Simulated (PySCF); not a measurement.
Members of one family of related compounds. Computed, not measured: TDDFT CAM-B3LYP/def2-SVPD, vertical, gas phase, core orbitals frozen in the response, def2 core potentials past Kr in PySCF 2.14.0, density-fitted response routines. Geometries: PBE0-D3(BJ)/def2-SVP; one conformer of each isolated species. Triplets are in the Tamm–Dancoff approximation. 'Strongest' means the level of largest summed f among the lowest 10 singlets; it needn't be the same kind of state in each. Atoms past krypton carry core potentials; spin–orbit coupling is left out.

Question: Rank by computed HOMO–LUMO gap, lowest first.
A. `[O+]#[C-]->[Ru]([I])([I])(<-[C-]#[O+])(<-[C-]#[O+])<-[C-]#[O+]` (cis-RuI2(CO)4)
B. `[O+]#[C-]->[Ru]([Br])([Br])(<-[C-]#[O+])(<-[C-]#[O+])<-[C-]#[O+]` (cis-RuBr2(CO)4)
C. `[CH3][Ru]([CH3])(<-[C-]#[O+])(<-[C-]#[O+])(<-[C-]#[O+])<-[C-]#[O+]` (cis-RuMe2(CO)4)
D. `[O+]#[C-]->[Ru]([Cl])([Cl])(<-[C-]#[O+])(<-[C-]#[O+])<-[C-]#[O+]` (cis-RuCl2(CO)4)
E. `[H][Ru]([H])(<-[C-]#[O+])(<-[C-]#[O+])(<-[C-]#[O+])<-[C-]#[O+]` (trans-RuH2(CO)4)

Answer: A (6.40 eV), B (7.14 eV), D (7.61 eV), E (8.30 eV), C (8.85 eV).

```tsv
SMILES	gap (eV)	LUMO (eV)	α (au)	strongest (eV)	HOMO (eV)	first f ≥ 0.01 (nm)	S1 mainly
[O+]#[C-]->[Ru]([I])([I])(<-[C-]#[O+])(<-[C-]#[O+])<-[C-]#[O+]	6.40	-1.70	166.6	4.07	-8.11	304	H→L (82%)
[O+]#[C-]->[Ru]([Br])([Br])(<-[C-]#[O+])(<-[C-]#[O+])<-[C-]#[O+]	7.14	-1.65	138.1	4.52	-8.79	274	H-1→L (69%)
[O+]#[C-]->[Ru]([Cl])([Cl])(<-[C-]#[O+])(<-[C-]#[O+])<-[C-]#[O+]	7.61	-1.62	121.7	4.92	-9.23	252	H→L (74%)
[H][Ru]([H])(<-[C-]#[O+])(<-[C-]#[O+])(<-[C-]#[O+])<-[C-]#[O+]	8.30	-0.57	97.7	5.94	-8.87	209	H→L/L+1 (≥96%)
[CH3][Ru]([CH3])(<-[C-]#[O+])(<-[C-]#[O+])(<-[C-]#[O+])<-[C-]#[O+]	8.85	-0.30	122.0	5.81	-9.15	214	H-2→L (46%)
```

H and L stand for HOMO and LUMO. A slash joins orbitals within 0.01 eV of each other, whose weights are summed (≥ marks a lower bound).

- `[O+]#[C-]->[Ru]([I])([I])(<-[C-]#[O+])(<-[C-]#[O+])<-[C-]#[O+]`: for S1 the Löwdin share of ruthenium is at most 4% in HOMO and 21% in LUMO.
- `[O+]#[C-]->[Ru]([Br])([Br])(<-[C-]#[O+])(<-[C-]#[O+])<-[C-]#[O+]`: for S1 the Löwdin share of ruthenium is 16% in HOMO-1 and 18% in LUMO.
- `[O+]#[C-]->[Ru]([Cl])([Cl])(<-[C-]#[O+])(<-[C-]#[O+])<-[C-]#[O+]`: for S1 the Löwdin share of ruthenium is 21% in HOMO and 16% in LUMO.
- `[H][Ru]([H])(<-[C-]#[O+])(<-[C-]#[O+])(<-[C-]#[O+])<-[C-]#[O+]`: for S1 the Löwdin share of ruthenium is 30% in HOMO and at most 15% in LUMO.
- `[CH3][Ru]([CH3])(<-[C-]#[O+])(<-[C-]#[O+])(<-[C-]#[O+])<-[C-]#[O+]`: for S1 the Löwdin share of ruthenium is 65% in HOMO-2 and at most 16% in LUMO.

Timing: 5 timed runs behind this (TDDFT CAM-B3LYP/def2-SVPD; inputs of 11 to 17 atoms) took 2.9 to 13 min of wall time each (median 4 min), on one thread of various Arm Neoverse and Intel Xeon processors. The hosts were shared with other jobs.
